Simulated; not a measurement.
Consider the redistribution: `C[SiH](Cl)N[SiH2]Cl` + `CS[SiH](F)Cl` → `C[Si@@H](Cl)S[Si@@H](F)Cl` + `CN[SiH2]Cl`.

Isolated molecules relaxed with PBE0-D4/def2-TZVP; ΔE leaves out vibrations. CCSD(T)/CBS adds triple-zeta CCSD(T) − MP2 to the extrapolated MP2 energy (def2 sets, frozen cores). DFT in def2-TZVPP. B3LYP here is the variant with VWN-RPA as its local correlation; programs differ in this. Each species was taken in one conformer, which may not be the lowest.

| level | ΔE (kJ/mol) | difference from CCSD(T)/CBS |
| --- | --- | --- |
| PBE-D4 | 19.0 | -9.9 |
| r2SCAN-D4 | 25.5 | -3.4 |
| PBE0-D4 | 21.2 | -7.7 |
| B3LYP-D4 | 26.7 | -2.2 |
| ωB97X-V | 26.4 | -2.5 |
| ωB97M-V | 27.7 | -1.2 |
| B2PLYP | 28.9 | 0.0 |
| PBE | 19.7 | -9.2 |
| r2SCAN | 25.6 | -3.3 |
| PBE0 | 21.8 | -7.1 |
| B3LYP | 28.1 | -0.8 |
| HF/def2-TZVPP | 33.9 | 5.0 |
| MP2/def2-TZVPP | 28.2 | -0.7 |
| SCS-MP2/def2-TZVPP | 29.7 | 0.8 |
| CCSD/def2-TZVPP | 30.3 | 1.4 |
| CCSD(T)/def2-TZVPP | 29.1 | 0.2 |
| HF/def2-QZVPP | 34.9 | 6.0 |
| MP2/def2-QZVPP | 28.5 | -0.4 |
| SCS-MP2/def2-QZVPP | 30.1 | 1.2 |
| HF/CBS(def2) | 35.0 | 6.1 |
| MP2/CBS(def2) | 28.0 | -0.9 |
| CCSD/CBS(def2) | 30.1 | 1.2 |
| CCSD(T)/CBS | 28.9 | 0 |

Largest T1 diagnostic among the species: 0.011.

In def2-TZVPP, CCSD(T) changes the Hartree–Fock value by −4.7 kJ/mol (the triples alone add −1.1 kJ/mol) and MP2 changes it by −5.6 kJ/mol.

CCSD(T)/CBS has its own doubt, a few kJ/mol and more with outer-core shells, so smaller differences from it don't rank the levels.

Wall-clock times of runs on species here (9 to 13 atoms): PBE-D4/def2-TZVPP single point (4 runs), 2.2 to 3.2 s each on 2 to 4 threads, plus one NVIDIA H100 GPU for 2 of the runs; PBE0-D4/def2-TZVP vibrational analysis (2 runs), 2.3 to 2.5 min each on 2 to 4 threads. They ran on AMD EPYC 7R13 or Arm Neoverse V1 (where recorded). Some hosts and some GPUs were shared, and the program was a development build.
